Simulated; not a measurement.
A geometry optimisation was started from the structure below. CH2OSi, drawn as OC=[Si].

```xyz
5

C      0.3568     0.2504     0.1744
Si     1.3464    -0.7258    -0.7583
O     -1.0255     0.0825     0.1788
H      0.8010     1.0252     0.7842
H     -1.4787    -0.6323    -0.3791
```
Charge 0, spin multiplicity 1.

**Question.** Describe the outcome of relaxing it with PBE/def2-TZVP, restricted as run.

**Answer.** After 13 energy evaluations the energy has fallen by 0.52 eV and the intended bonds are there. The end point (Cs): minimum.

Final geometry:
```xyz
5

C      0.2176     0.0552     0.0235
Si     1.6802    -0.5621    -0.6537
O     -1.1141     0.1767     0.2669
H      0.7956     0.8298     0.6188
H     -1.5794    -0.4995    -0.2555
```

Another start of this set ends 1.66 eV lower at this level (bonds 2 C–H, 1 C–O, 1 C–Si, 1 O–Si; Cs). Bonds are judged by distance (1.2 times the sum of covalent radii, 1.32 for bridging hydrogen, 1.5 where pieces are held stiffly; atoms across a flat four-ring of two O, N, S or halogen bridges, and doubly bridged s-block atoms, are not joined).
